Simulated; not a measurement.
Intended: AuCl, singlet, at a GFN2-xTB geometry (such geometries of metal compounds can be far from the true shape) (core potentials on Au), HF/def2-SVP.

The program was given this input:
Input:
```yaml
crystal:
  periodic: [false, false, false]
  atoms:
    - {symbol: Au, position_ang: [-0.00000000, -0.00000000, -0.39608010]}
    - {symbol: Cl, position_ang: [0.00000000, 0.00000000, 1.84060754]}
basis:
  gaussian:
    orbitals: def2-SVP
hamiltonian:
  xc: hf
accuracy: tight
```

The log (banner, timings and long lists left out):

```
Error: YAML parse error: error: line 11 column 1: unknown variant `tight`, expected one of low, medium, high
  --> <input>:11:1
   |
 9 | hamiltonian:
10 |   xc: hf
11 | accuracy: tight
   | ^ unknown variant `tight`, expected one of low, medium, high
```

**Question.** Diagnose this run.

**Answer.** accuracy has a value that isn't offered. The program stops before any SCF cycle: `Error: YAML parse error: error: line 11 column 1: unknown variant 'tight', expected one of low, medium, high`. Mend: low, medium or high.
```diff
   xc: hf
-accuracy: tight
```
The mended run converges to -594.15993 Eh.
